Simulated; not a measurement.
The same bond dissociation along the group B, Ga, In.

Gas-phase electronic energies from the program, PBE0-D4/def2-TZVP geometries. CCSD(T)/CBS is the MP2 limit (def2-TZVPP, def2-QZVPP) plus CCSD(T) − MP2 in def2-TZVPP, frozen cores. This one scheme is used for every species. Functionals use def2-TZVPP. No spin–orbit coupling; open shells (•) take unrestricted orbitals. Elements past krypton have def2 core potentials. For Ga, In outer-core shells are correlated without core-valence functions, which leaves a few kJ/mol of doubt a bond. Scalar relativity is left out up to krypton. One conformer a species, not always the lowest.

```tsv
reaction	RPA@PBE/def2-TZVPP (eV)	CCSD(T)/def2-SVP (eV)	CCSD(T)/CBS(def2) (eV)
`CB(Cl)N=C=O` → `C[B]Cl`• + `[N]=C=O`•	5.50	5.92	6.01
`[CH3][Ga]([Cl])[N]=C=O` → `[CH3][Ga][Cl]`• + `[N]=C=O`•	4.28	4.60	4.78
`[CH3][In]([Cl])[N]=C=O` → `[CH3][In][Cl]`• + `[N]=C=O`•	3.59	3.84	4.10
```

Largest T1 diagnostic: 0.026, for `[N]=C=O`•, so its coupled-cluster energy is less sure.

Wall-clock times of runs on species here: CCSD(T)/def2-TZVPP single point (7 runs), 3.8 s to 4.5 min each. They ran on 2 to 4 threads of Arm Neoverse V1 or Intel Xeon Platinum 8488C (where recorded). Some shared hosts; development build.
